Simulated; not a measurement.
One elementary step

Start structure (GeH$_{4}$O, singlet), relaxed at PBE0-D4/def2-TZVP:

```json
{"atom": "Ge1", "x (Å)": "0.0106", "y (Å)": "0.2888", "z (Å)": "-1.0300"}
{"atom": "O2", "x (Å)": "-1.1253", "y (Å)": "-0.9365", "z (Å)": "-0.3775"}
{"atom": "H3", "x (Å)": "1.0845", "y (Å)": "0.6851", "z (Å)": "1.3360"}
{"atom": "H4", "x (Å)": "-0.6791", "y (Å)": "1.4766", "z (Å)": "-0.2114"}
{"atom": "H5", "x (Å)": "1.6394", "y (Å)": "0.2973", "z (Å)": "1.0067"}
{"atom": "H6", "x (Å)": "-0.9302", "y (Å)": "-1.8114", "z (Å)": "-0.7238"}
```

The step: GeH₂O ([OH][GeH]) + H₂ → GeH₄O ([OH2][GeH2]); bonds formed: Ge1–H5, O2–H3; bonds broken: H3–H5; bonds weakened to dative contacts: Ge1–O2. Basis: def2-TZVPP and def2-QZVPP; cores frozen in the correlated methods. Filled d shells of the heavier atoms are correlated. The def2 sets are not built for correlating such inner shells, so the correlated values are less sure here. Extrapolation: Hartree–Fock as exp(−7.88 √X), correlation as X^−2.97. Energies below are by CCSD(T) at an estimated basis limit (MP2 extrapolated from triple and quadruple zeta, plus CCSD(T) − MP2 in triple zeta).

(1) What are the electronic barrier and the energy of the step, from the start structure to the end structure? (To be estimated.)

T1 diagnostic: at most 0.016.

## Answers

(1) Computed: Barrier 1.167 eV; step energy 0.140 eV (uphill); reverse barrier, their difference, 1.027 eV. Barrier and step energy count from the start structure, the reverse barrier from the end structure.

The saddle point: One imaginary mode of 1272i cm⁻¹.
| pair | start (Å) | saddle (Å) | end (Å) |
| --- | --- | --- | --- |
| Ge1–H5 | 2.61 | 1.83 | 1.60 |
| O2–H3 | 3.23 | 1.34 | 0.96 |
| Ge1–O2 | 1.79 | 2.00 | 2.23 |
| H3–H5 | 0.75 | 0.97 | 2.59 |

Zero-point energy (harmonic, PBE0-D4): ZPE is 0.894 eV at the start and 0.931 eV at the saddle, so the barrier goes from 1.167 to 1.204 eV.

Labels in which every atom is bracketed show which atoms are joined, not bond orders.

For scale, one of the runs: CCSD(T)/def2-TZVPP, 135 basis functions, launched by `dft run in.yaml --threads 2 --pin off --events-out ev --progress --plain --max-ram 4352MiB`. Time: 13 s of wall clock on 2 CPU threads of an Intel Xeon Platinum 8175M; the host was shared. Peak host memory: 0.76 GiB.
